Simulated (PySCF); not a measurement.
## CoMe(CO)4: computed shieldings and shifts

CoMe(CO)4, C5H3CoO4.

Bonds: Co1-C2 2.049 Å, Co1-C6 1.782 Å, Co1-C8 1.786 Å, Co1-C10 1.784 Å, Co1-C12 1.784 Å, C6-O7 1.138 Å, C8-O9 1.140 Å, C10-O11 1.140 Å, C12-O13 1.140 Å. C2 carries H3, H4, H5.

GIAO calculations in PySCF 2.14.0 with density-fitted response routines on the PBE0-D3(BJ)/def2-SVP structure: isolated species, non-relativistic, equivalent atoms averaged; basis pcSseg-1 (pcSseg-2 on Co).

**Question.** Give the isotropic shieldings (ppm) with B3LYP, PBE, PBE0.

**Answer.** 
```
             atoms                        environment  B3LYP    PBE   PBE0
               Co1                   Co bonded to 5 C  -2846  -1943  -2980
     O7/O9/O11/O13                 oxygen bonded to C  -89.7  -76.2  -89.7
     C6/C8/C10/C12             carbon bonded to Co, O  -42.2  -27.1  -38.2
                C2           carbon bonded to Co, 3 H  180.0  173.0  188.5
          H3/H4/H5  hydrogen on a carbon bonded to Co  30.88  30.08  30.93
HOMO–LUMO gap (eV)                                  –   5.98   3.87   6.50
```

**Question.** And the chemical shifts, against references computed in the same way?

**Answer.** 
```tsv
atoms	nucleus, reference	B3LYP	PBE	PBE0
O7/O9/O11/O13	17O, H2O	423.7	410.8	424.2
C6/C8/C10/C12	13C, TMS	221.4	207.2	222.6
C2	13C, TMS	-0.7	7.0	-4.1
H3/H4/H5	1H, TMS	0.50	1.12	0.34
```

**Question.** Which part of the shielding of Co1 depends on the functional?

**Answer.** Diamagnetic: B3LYP 2171, PBE 2172, PBE0 2172 ppm; paramagnetic: B3LYP -5017, PBE -4115, PBE0 -5152 ppm. The diamagnetic part, set mainly by inner electrons, hardly moves; the paramagnetic part goes with low-lying magnetically allowed excitations and carries the spread.

**Question.** What couplings does PBE/pcJ-1 (pcSseg-1 on Co) (without the spin–dipole term) give?

**Answer.** 1J(C2,H3) = 136.9, 2J(H3,H4) = -9.0, 3J(H3,C6) = 2.6 Hz (averaged over equivalent pairs; isotopes 13C, 1H).

The averaged C atoms aren't alike in the static structure (σ from -55 to -38 ppm); the average presumes fast exchange among these sites. Unscaled 17O shifts of doubly bonded oxygen tend to come out too high, by tens of ppm or more. Experimental scales use liquid or dissolved standards, which lie at an offset from isolated H2O (liquid H2O: subtract about 36 ppm).

Wall time of the runs with 13 atoms in the input: B3LYP/pcSseg-1 Co:pcSseg-2 NMR shielding, 2.8 min; PBE0/pcSseg-1 Co:pcSseg-2 NMR shielding, 4.5 min; PBE/pcJ-1 Co:pcSseg-1 indirect spin-spin coupling, 9.2 min; PBE/pcSseg-1 Co:pcSseg-2 NMR shielding, 11 min. They ran on one thread of Intel Xeon at 2.5 GHz. Each time covers all that its run computed. The hosts were shared, so the times are rough.
